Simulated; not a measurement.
Results at the PBE0-D4/def2-TZVP geometry: LUMO energy (PBE0/def2-TZVPP) 0.36 eV; HOMO energy (ωB97M-V/def2-TZVPP) -9.59 eV; HOMO–LUMO gap (B3LYP/def2-TZVPP) 7.12 eV.

Each molecule was computed in one conformer, which needn't be the lowest.

Problem. Which molecule gave them?
A. `C[NH2+][BH-](C)C`
B. `C[BH-](C)[SH2+]`
C. `[CH3][In-]([CH3])([NH3+])[F]`
D. `C[NH2+][B-](O)(O)O`

Solution. A. The others give `[CH3][In-]([CH3])([NH3+])[F]`: -0.08, -9.28, 6.46; `C[BH-](C)[SH2+]`: -0.23, -10.22, 7.24; `C[NH2+][B-](O)(O)O`: 0.59, -10.09, 7.60.

B3LYP here is the variant with VWN-RPA as its local correlation; programs differ in this.

Wall-clock times of runs on species here: PBE0-D4/def2-TZVP vibrational analysis (3 runs), 2 to 4.5 min each. They ran on 4 threads of Arm Neoverse V2. Shared hosts; development build.
